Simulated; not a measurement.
Input:

Input:
```yaml
crystal:
  periodic: [false, false, false]
  atoms:
    - {symbol: Co, position_ang: [0.00000000, 0.00000000, 0.00000000]}
    - {symbol: I, position_ang: [-0.00000000, -0.00000000, -2.43103595]}
    - {symbol: I, position_ang: [0.00000000, 0.00000000, 2.43103595]}
basis:
  gaussian:
    orbitals: def2-TZVPD
hamiltonian:
  xc: {name: HSE06}
magnetization: {spin_polarized: true, initial_magnetization: 3}
output: {forces: true}
```

Q: Which total energy does the run end on?

A: -1978.09092 Eh (HSE06/def2-TZVPD). The basis has 166 functions.

The spin state was set by rule; other spins were not relaxed.
